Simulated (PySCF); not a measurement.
Worked example: the barrier

An elementary step of CH$_{4}$O$_{2}$Si, closed shell (SiH₄ + CO₂ → CH₄O₂Si ([O][CH][O][SiH3]); bonds formed: Si1–O6, H2–C7; bonds broken: Si1–H2). “Start” is the structure reached by relaxing down from the saddle towards the reactants; PBE0-D4/def2-TZVP structures. The saddle:

```xyz
8
angstrom
Si -0.5674 -0.5101 -0.5233
H 0.8015 0.4328 -0.4501
H -0.2572 -0.6482 -1.9850
H -1.8656 0.1918 -0.4681
H -0.4554 -1.8753 0.0283
O -0.1907 0.2057 1.3721
C 0.8030 0.7614 0.9026
O 1.7317 1.4419 1.1235
```

Program: PySCF 2.14 with density fitting (its default auxiliary sets; JK sets also for MP2 and CCSD(T)). Basis: def2-TZVPP and def2-QZVPP. Cores are frozen in the correlated methods.

Energies in eV:

| quantity | saddle | start |
| --- | --- | --- |
| Hartree–Fock, triple zeta (X = 3) | -13030.97713 | -13033.56655 |
| Hartree–Fock, quadruple zeta (X = 4) | -13031.46180 | -13034.03927 |
| MP2 correlation, X = 3 | -20.82821 | -20.17621 |
| MP2 correlation, X = 4 | -22.35615 | -21.67127 |
| CCSD(T) correlation, X = 3 | -22.31797 | -21.68112 |

Question: Work out the barrier at the basis limit: extrapolate Hartree–Fock as E(X) = E∞ + A exp(−7.88 √X) and the MP2 correlation as E(X) = E∞ + B X^−2.97 (the exponents that Neese and Valeev fitted for def2-TZVPP and QZVPP), then add CCSD(T) − MP2 in triple zeta.

Answer: Each step is linear, so take the differences first (saddle − start): Hartree–Fock 2.58942 (X = 3) and 2.57747 (X = 4); MP2 correlation -0.65200 and -0.68488; CCSD(T) correlation -0.63685.
Two points give E∞ = E(4) + w [E(4) − E(3)], with w = 1/(exp(7.88 (2 − √3)) − 1) = 0.1377 for Hartree–Fock and w = 1/((4/3)^2.97 − 1) = 0.7407 for the correlation.
Hartree–Fock: 2.57747 + 0.1377 × (-0.01195) = 2.5758 eV.
MP2 correlation: -0.68488 + 0.7407 × (-0.03288) = -0.7092 eV.
CCSD(T) − MP2: -0.63685 − (-0.65200) = 0.0151 eV.
Sum: 2.5758 + (-0.7092) + 0.0151 = 1.8817 eV, or 43.39 kcal/mol. Plain CCSD(T) in triple zeta gives 1.9526 eV, so the larger basis shifts the result by -0.0709 eV.

T1 diagnostic: at most 0.020.

Labels in which every atom is bracketed show which atoms are joined, not bond orders.

For scale, one of the runs: CCSD(T)/def2-TZVPP, 191 basis functions, launched by `OMP_NUM_THREADS=4 python run.py`. Time: 5.6 min of wall clock on 4 CPU threads of an Arm Neoverse V2; the host was shared. Peak host memory: 2.2 GiB.
